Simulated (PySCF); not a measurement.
Match the calculated data to a structure.

| technique | computed result |
| --- | --- |
| 1H NMR | chemical shifts (computed TMS as zero) by class: 5.56 (1 H), 5.49 (1 H), 3.89 (1 H), 3.84 (1 H) ppm [GIAO PBE0/pcSseg-1] |
| 13C NMR | chemical shifts (computed TMS as zero) by class: 203.2 (1 C), 134.7 (1 C), 92.3 (1 C), 48.3 (1 C) ppm [GIAO PBE0/pcSseg-1] |
| Triplet | lowest triplet excitation (Tamm–Dancoff): 3.51 eV [TDA PBE0/def2-SVPD] |
| UV, strongest line | among the 6 lowest singlet transitions: S4 at 6.31 eV (196 nm, f = 0.009) [TDDFT PBE0/def2-SVPD] |
| NMR, other nuclei | isotropic shieldings of nuclei other than C and H, by class: -325 (1 O), 246 (1 O), 283 (1 F), 894 (1 Cl) ppm [GIAO PBE0/pcSseg-1] |
| Polarisability | 65.0 au [PBE0/def2-SVPD] |
| UV, first state | lowest singlet excitation: 4.12 eV (301 nm, f = 0.000) [TDDFT PBE0/def2-SVPD] |
| Rotational structure | rotational constants A, B, C: 2.280, 1.490, 1.307 GHz [GFN2-xTB] |
| Dipole | 1.22 D [PBE0/def2-SVPD] |

Electronic properties: PySCF, gas phase, density fitting. Levels stand in brackets. Geometry: GFN2-xTB, one conformer, isolated molecule. Each NMR value is the plain mean over a class of atoms that symmetry, rotation or inversion makes alike.

**Question.** Which candidate is it?
A. `CCC1=CC[C@H](Cl)CO1`
B. `O=C1CO[C@@]1(F)CCl`
C. `CO/C(F)=C/C(=O)Cl`
D. `C=C[C@@]1(F)COCCO1`

**Answer.** B. It is `O=C1CO[C@@]1(F)CCl`. Numbering: `[O:1]=[C:2]1[CH2:3][O:4][C@@:5]1([F:6])[CH2:7][Cl:8]`. Its formula, C4H4ClFO2, gives 2 degrees of unsaturation: 1 ring and 1 π bond in the structure found. 4 carbons fall into 4 classes; from least to most shielded: ketone carbonyl carbon [C2] (203.2 ppm), sp3 C–F carbon [C5] (134.7 ppm), ring sp3 carbon bound to oxygen [C3] (92.3 ppm), sp3 C–Cl carbon [C7] (48.3 ppm). Hydrogen classes from least to most shielded: 1 H on an sp3 carbon bound to oxygen, C3 (5.56 ppm), 1 H on an sp3 carbon bound to oxygen, C3 (5.49 ppm), 1 H on an sp3 C–Cl carbon, C7 (3.89 ppm), 1 H on an sp3 C–Cl carbon, C7 (3.84 ppm). The other shieldings belong to: -325 ppm, ketone oxygen [O1]; 246 ppm, cyclic ether oxygen [O4]; 283 ppm, alkyl fluorine [F6]; 894 ppm, alkyl chlorine [Cl8]. S1 is mainly HOMO→LUMO (weight 0.96); the largest Löwdin shares of the orbital it empties are 0.43 on the ketone oxygen, 0.13 on the ketone carbonyl carbon, 0.13 on the sp3 C–F carbon and 0.12 on the sp3 carbon bound to oxygen, of the orbital it fills 0.37 on the ketone carbonyl carbon, 0.32 on the ketone oxygen, 0.08 on the sp3 carbon bound to oxygen and 0.06 on the sp3 C–F carbon. The optimised geometry has point group C1 and is an asymmetric top.

The others, at the same levels:
- `CO/C(F)=C/C(=O)Cl` fails: its computed 13C shifts are 174.0 (1 C), 168.5 (1 C), 86.8 (1 C), 55.8 (1 C) ppm, 1H shifts are 5.10 (1 H), 4.06 (3 H) ppm and rotational constant A is 4.963 GHz (against 2.280 GHz).
- `CCC1=CC[C@H](Cl)CO1` fails: it has 11 hydrogens where the 1H data count 4; its computed 13C shifts are 165.8 (1 C), 98.1 (1 C), 73.8 (1 C), 57.3 (1 C), 36.9 (1 C), 33.0 (1 C), 16.2 (1 C) ppm, 1H shifts are 4.66 (1 H), 4.34 (1 H), 3.95 (1 H), 3.65 (1 H), 2.51 (1 H), 2.30 (1 H), 2.16 (1 H), 1.95 (1 H), 1.12 (3 H) ppm and rotational constant A is 3.950 GHz (against 2.280 GHz).
- `C=C[C@@]1(F)COCCO1` fails: it has 9 hydrogens where the 1H data count 4; its computed 13C shifts are 144.7 (1 C), 126.5 (1 C), 113.0 (1 C), 75.0 (1 C), 68.8 (1 C), 64.8 (1 C) ppm, 1H shifts are 6.02 (1 H), 5.97 (1 H), 5.69 (1 H), 4.70 (1 H), 3.83 (1 H), 3.79 (1 H), 3.75 (1 H), 3.58 (1 H), 3.57 (1 H) ppm and rotational constant A is 3.299 GHz (against 2.280 GHz).

Each candidate is one conformer, not necessarily the lowest. Dipoles, sizes and rotational constants follow the conformer. The torsions of the flexible species, by atom-mapped SMILES:
- `[O:1]=[C:2]1[CH2:3][O:4][C@@:5]1([F:6])[CH2:7][Cl:8]`: O4–C5–C7–Cl8 64°
- `[CH3:1][O:2]/[C:3]([F:4])=[CH:5]/[C:6](=[O:7])[Cl:8]`: C1–O2–C3–F4 0°, C3–C5–C6–O7 0°

The conformers of `CCC1=CC[C@H](Cl)CO1` and `C=C[C@@]1(F)COCCO1` aren't listed.

Cost: 6 timed runs behind this (inputs of 12 to 20 atoms) took 24 to 99 s of wall time each (median 38 s), on one thread of Arm Neoverse V1 or Arm Neoverse V2 (where recorded). Among them: TDDFT PBE0/def2-SVPD (12 atoms), 35 s; PBE0/pcSseg-1 NMR shielding (4 runs, 12 to 20 atoms), 24 to 74 s each. This isn't a like-for-like benchmark. Some hosts were shared, so the times are rough.
